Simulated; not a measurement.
Saddle point of C2H10Si2, singlet (C₂H₁₀Si₂ (C[SiH](C)[SiH3]) → CH₆Si₂ ([CH2][SiH][SiH3]) + CH₄; bonds formed: C2–H4; bonds broken: Si1–C2, C3–H4), PBE0-D4/def2-TZVP structure:

```
14
angstrom
Si -0.4814 0.5914 -0.2804
C 1.5433 0.4056 0.5510
C -0.0803 0.3847 -1.9736
H 1.1062 0.3556 -0.7220
H -0.7176 1.9509 0.2814
Si -1.4523 -1.1239 0.9907
H 1.1051 0.8229 1.4657
H 1.8790 -0.6133 0.7458
H 2.3903 1.0487 0.2940
H -0.2622 -0.5643 -2.4671
H -0.0203 1.2462 -2.6309
H -1.1249 -1.0082 2.4376
H -2.9283 -1.0631 0.8187
H -0.9567 -2.4332 0.4891
```

Energies are electronic, without zero-point energy. Barriers and step energies count from the start structure reached by relaxing down the imaginary mode; all methods use the PBE0-D4 structures, on which another method's saddle can fall below an end. Program: an electronic-structure code. Basis: def2-TZVPP, with def2-QZVPP for the basis limit. Cores are frozen in the correlated methods. B3LYP uses VWN-RPA correlation. Extrapolation: Hartree–Fock as exp(−7.88 √X), correlation as X^−2.97.

```tsv
method	barrier (kcal/mol)	step energy (kcal/mol)
SPW92	83.70	51.50
PBE-D4	87.26	46.11
BLYP-D4	89.77	41.75
r2SCAN-D4	91.72	48.46
B97M-V	?	47.20
PBE0-D4	93.27	50.35
B3LYP-D4	?	45.64
r2SCAN0-D4	?	51.36
BHLYP-D4	101.41	49.91
CAM-B3LYP-D4	97.61	48.92
wB97X-V	98.45	51.68
wB97M-V	96.17	49.39
B2PLYP	96.13	45.96
PBE-QIDH	97.29	52.04
RPA on PBE	96.44	44.55
HF	112.13	49.64
MP2	95.98	48.52
CCSD	100.27	47.89
CCSD(T)	97.28	46.46
```

Q: Fill in the withheld barriers. (An estimate is asked for; the value comes from the calculation.)

A: Computed: r2SCAN0-D4 95.72; B3LYP-D4 94.55; B97M-V 94.02 kcal/mol. Each is the energy of the saddle less that of the start structure, by the same method.

For comparison, the barrier by CCSD(T) at an estimated basis limit (MP2 extrapolated from triple and quadruple zeta, plus CCSD(T) − MP2 in triple zeta) is 96.14 kcal/mol.

The T1 diagnostic stays at or below 0.013. The restricted Hartree–Fock reference is unstable towards an unrestricted one at one or more of these structures.

Labels in which every atom is bracketed show which atoms are joined, not bond orders.

For scale, one of the runs: CCSD(T)/def2-TZVPP, 286 basis functions, launched by `dft run in.yaml --threads 8 --pin off --events-out ev --progress --plain --max-ram 19148MiB`. The run took 80 s on 8 CPU threads of an Arm Neoverse V2 (shared host), with 8.2 GiB of host memory at its peak.
